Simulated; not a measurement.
Program: an electronic-structure code. Geometries: PBE0-D4/def2-TZVP. ΔE: electronic, gas phase. CBS: MP2 limit from def2 TZ/QZ plus the TZ coupled-cluster correction, frozen cores. DFT in def2-TZVPP. B3LYP here is the variant with VWN-RPA as its local correlation; programs differ in this. def2 core potentials past Kr. For Sb outer-core shells are correlated without core-valence functions, which leaves a few kJ/mol of doubt a bond. One conformer a species, not always the lowest.

`[SiH3][Sb]([SiH3])[Cl]` + `OC(O)=S` → `OC(=S)O[SiH3]` + `[SiH3][SbH][Cl]`  (cleavage of the Si–Sb bond)

`[SiH3][Sb]([SiH3])[Cl]`:

```xyz
10

Si   -0.247   -1.791   -0.353
Sb   -1.037    0.514   -1.198
Si    0.039    1.626    0.865
Cl    0.909    0.826   -2.532
H    -0.361   -2.777   -1.458
H     1.157   -1.721    0.123
H    -1.140   -2.204    0.764
H     1.390    1.065    1.118
H     0.132    3.090    0.632
H    -0.842    1.373    2.038
```

`OC(O)=S`:

```xyz
6

O    -0.343   -0.114    0.975
C    -0.051   -0.053   -0.327
O     1.099    0.565   -0.519
S    -0.982   -0.654   -1.517
H    -1.189   -0.574    1.051
H     1.465    0.831    0.336
```

`OC(=S)O[SiH3]`:

Z-matrix (Å, degrees):
```
Si
O 1 1.701
H 1 1.480 2 101.0
H 1 1.477 2 110.3 3 -117.3
H 1 1.477 2 110.3 3 117.3
C 2 1.308 1 120.0 3 -180.0
S 6 1.644 2 125.0 1 0.0
O 6 1.322 2 110.2 1 -180.0
H 8 0.966 6 106.9 2 180.0
```

`[SiH3][SbH][Cl]`:

```xyz
7

Si   -0.402   -0.734   -0.540
Sb   -0.270    1.024    1.350
Cl    2.048    0.667    1.672
H    -0.286   -2.083    0.069
H     0.689   -0.521   -1.522
H    -1.725   -0.614   -1.212
H    -0.053    2.261    0.183
```

```tsv
level	ΔE (kJ/mol)	difference from CCSD(T)/CBS
PBE-D4	-36.2	16.1
PBE0-D4	-40.8	11.5
B3LYP-D4	-53.0	-0.7
ωB97X-V	-56.0	-3.7
ωB97M-V	-56.0	-3.7
B2PLYP	-58.2	-5.9
PBE	-38.4	13.9
r2SCAN	-50.9	1.4
B3LYP	-56.5	-4.2
HF/def2-TZVPP	-73.7	-21.4
SCS-MP2/def2-TZVPP	-61.7	-9.4
CCSD/def2-TZVPP	-59.7	-7.4
CCSD(T)/def2-TZVPP	-57.4	-5.1
HF/def2-QZVPP	-75.2	-22.9
SCS-MP2/def2-QZVPP	-59.5	-7.2
CCSD/CBS(def2)	-54.7	-2.4
CCSD(T)/CBS	-52.3	0
```

Largest T1 diagnostic among the species: 0.016.

From PBE to PBE0 (25 % exact exchange), in def2-TZVPP and without D4, ΔE moves by −4.7 kJ/mol. The D4 term adds +3.5 kJ/mol with B3LYP and +2.2 kJ/mol with PBE0; it sums over pairs of atoms, weighted by their polarisabilities, and B3LYP, whose exchange is more repulsive, gets the larger term. In def2-TZVPP, CCSD(T) changes the Hartree–Fock value by +16.3 kJ/mol (the triples alone add +2.4 kJ/mol) and MP2 changes it by +18.2 kJ/mol.

CCSD(T)/CBS has its own doubt, a few kJ/mol and more with outer-core shells, so smaller differences from it don't rank the levels.

Wall times of runs on species here (6 to 10 atoms): PBE-D4/def2-TZVPP single point (4 runs), 0.85 to 3.3 s each; B97M-V/def2-TZVPP single point (3 runs), 2.5 to 16 s each; wB97X-V/def2-TZVPP single point (4 runs), 2.4 to 13 s each; wB97M-V/def2-TZVPP single point (4 runs), 3.3 to 19 s each; PBE0-D4/def2-TZVP relaxation (4 runs), 8 to 38 s each; CCSD(T)/def2-TZVPP single point (4 runs), 15 s to 4.7 min each. They ran on 2 to 4 threads of various AMD EPYC, Arm Neoverse and Intel Xeon processors. The hosts were shared with other jobs. The program was a development build.
